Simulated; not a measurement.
Species: I2+. Configuration: [Kr] 4d9 5s1.5 5p4.5 (fractional occupations, a model configuration).

Calculated with a radial shooting solver on a logarithmic mesh with Libxc functionals: scalar-relativistic Kohn-Sham, SCAN, spin-polarised, spherical densities, finite nucleus; open shells are filled with parallel spins first (spin-orbit coupling, left out, can overturn this in heavy ions); meta-GGA in the generalised Kohn-Sham scheme; Fermi nuclear charge, rms radius 4.75 fm.

Energy parts (eV):
| part | energy |
|---|---|
| total | -193593.116 |
| kinetic | 203211.035 |
| electron-nucleus | -466937.533 |
| Hartree | 75056.749 |
| exchange-correlation | -4923.368 |

Orbitals (lengths in bohr, moments of r in powers of bohr):
orbital	occ.	eigenvalue (eV)	<1/r>
1s up	1	-33072.35	56.83
1s down	1	-33072.21	56.83
2s up	1	-5154.832	13.04
2s down	1	-5154.425	13.04
2p up	3	-4626.097	12.46
2p down	3	-4625.696	12.46
3s up	1	-1072.679	4.684
3s down	1	-1072.440	4.683
3p up	3	-899.9461	4.446
3p down	3	-899.6330	4.445
3d up	5	-642.2899	4.200
3d down	5	-641.8115	4.200
4s up	1	-215.3590	1.891
4s down	1	-213.6427	1.890
4p up	3	-160.5231	1.738
4p down	3	-158.8339	1.737
4d up	5	-80.1217	1.469
4d down	4	-78.3861	1.471
5s up	1	-40.6355	0.7163
5s down	0.5	-37.8472	0.7146
5p up	3	-27.8214	0.6154
5p down	1.5	-25.4688	0.6014

The highest occupied level is 5p down at -25.469 eV. The electron density at the nucleus is 2.569e+05 e/bohr^3 (large components only). The density falls to 0.001 e/bohr^3 at r = 3.91 bohr. Summed over all electrons, <r^2> = 44.19 bohr^2, which gives a Langevin (diamagnetic) susceptibility term of -35 x 10^-6 cm^3/mol. Spin moment in Bohr magnetons: 3.

The run behind this needed 0.31 s of wall time on one thread (processor not recorded).
